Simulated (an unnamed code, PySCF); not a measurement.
bifluoride (F2H), SMILES F.[F-] (of its parts, which are bonded in the computed structure), charge -1, multiplicity 1.

Geometry optimised at PBE-D3(BJ)/def2-TZVPD.

Two levels are set side by side: PBE/def2-TZVPD (unnamed code) and EOM-CCSD/aug-cc-pVDZ (PySCF). PBE by ΔSCF, the other level by its IP root; same geometry, the bases differ. Differences are taken from unrounded values.

```
quantity                          PBE
-------------------------------  ----
vertical ionisation energy (eV)  5.43
```

Question: These are the PBE values. What does EOM-CCSD give? (An estimate is asked for; the answer gives what the named calculation found.)

Answer: 
```json
[
 {"quantity": "vertical ionisation energy (eV)", "EOM-CCSD": "6.06", "PBE minus EOM-CCSD": "-0.64"}
]
```
